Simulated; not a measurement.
Task: These are the eigenvalues of the occupied orbitals of an atom or ion with whole-number occupations (eV). Calculated with a radial shooting solver on a logarithmic mesh with Libxc functionals: Dirac Kohn-Sham, BLYP, spin-unpolarised, spherical densities, finite nucleus; Fermi nuclear charge, rms radius of each element as measured or else 0.836 A^(1/3) + 0.57 fm.

orbital  eigenvalue
1s1/2     -112650.6
2s1/2     -20963.18
2p1/2     -20227.76
2p3/2     -16601.89
3s1/2     -5280.062
3p1/2     -4941.265
3p3/2     -4108.381
3d3/2     -3561.985
3d5/2     -3391.959
4s1/2     -1343.677
4p1/2     -1190.712
4p3/2     -974.8019
4d3/2     -728.4610
4d5/2     -688.6239
4f5/2     -365.1598
4f7/2     -354.8920
5s1/2     -305.0998
5p1/2     -246.1579
5p3/2     -195.8703
5d3/2     -109.3020
5d5/2     -101.8924
6s1/2      -57.7900
6p1/2      -40.9240
6p3/2      -32.7094
5f5/2      -14.9273
6d3/2      -14.1953

Which element is it, and in what charge state? The configuration may be excited. Open shells, if any, fill j = l - 1/2 first.

Result: Z = 91, protactinium, charge +2: Pa2+ in [Rn] 5f2 6d1. The list shows which subshells hold electrons but not how many an open one holds; the 1s level, -4139.8 hartree, gives Z - s = 91.0 by -(Z - s)^2/2, which with screening and relativity narrows Z to a few neighbours, and the depths of the outer levels then fix element, charge and occupations together.

Time and hardware: the calculation behind this took 0.22 s (wall time) on one thread (processor not recorded).
